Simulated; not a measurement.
The numbers below are computed, except where a source is named.
Cf+, 97 electrons, occupied as [Rn] 5f10 7s1.

Code: a radial shooting solver on a logarithmic mesh with Libxc functionals. Model: Dirac Kohn-Sham, PBE, spin-unpolarised, spherical densities, point nucleus; open shells fill j = l - 1/2 first.

Energy parts (hartree):
| part | energy |
|---|---|
| total | -33109.0291 |
| kinetic | 42296.0913 |
| electron-nucleus | -87075.4316 |
| Hartree | 12210.0268 |
| exchange-correlation | -539.7156 |

Orbitals (lengths in bohr, moments of r in powers of bohr; <r^-3> diverges for s and p1/2; r(max) is where P^2 peaks):
orbital  occ.  eigenvalue (hartree)       <r^4>   <1/r>  <r^-3>    r(max)
1s1/2       2             -4978.056   1.380e-07   139.0       -  0.007182
2s1/2       2             -952.8080  0.00001811   35.63       -   0.04389
2p1/2       2             -920.0862  0.00001017   35.45       -   0.03074
2p3/2       4             -726.2936  0.00002157   24.53   44570   0.04050
3s1/2       2             -245.3980   0.0006438   12.84       -    0.1244
3p1/2       2             -230.6195   0.0005405   12.71       -    0.1147
3p3/2       4             -185.2199   0.0009326   9.808   11370    0.1340
3d3/2       4             -162.6133   0.0005802   9.712    2036    0.1025
3d5/2       6             -153.7723   0.0006751   9.171    1506    0.1075
4s1/2       2             -64.90700     0.01266   5.502       -    0.2761
4p1/2       2             -58.14420     0.01271   5.380       -    0.2716
4p3/2       4             -45.93445     0.02065   4.387    3107    0.3081
4d3/2       4             -35.42348     0.02086   4.213   529.6    0.2949
4d5/2       6             -33.23611     0.02374   4.022   380.3    0.3050
4f5/2       6             -19.38905     0.02275   3.778   97.56    0.2557
4f7/2       8             -18.78964     0.02419   3.706   90.50    0.2600
5s1/2       2             -14.93931      0.2113   2.484       -    0.5642
5p1/2       2             -12.19735      0.2469   2.367       -    0.5772
5p3/2       4              -9.09779      0.4068   1.989   784.1    0.6505
5d3/2       4              -5.12913      0.6428   1.769   113.6    0.6917
5d5/2       6              -4.66965      0.7455   1.693   80.03    0.7149
5f5/2       6              -0.41347       7.267   1.150   10.21    0.8645
5f7/2       4              -0.35436       9.249   1.110   9.076    0.8830
6s1/2       2              -2.29626       5.266   1.031       -     1.189
6p1/2       2              -1.49498       8.735  0.9091       -     1.293
6p3/2       4              -1.02094       17.95  0.7422   110.5     1.509
7s1/2       1              -0.34372       314.6  0.3491       -     3.113

The highest occupied level is 7s1/2 at -9.353 eV. Summed over all electrons, <r^2> = 69.41 bohr^2, which gives a Langevin (diamagnetic) susceptibility term of -55 x 10^-6 cm^3/mol.

The run behind this took 0.21 s on one thread (processor not recorded).
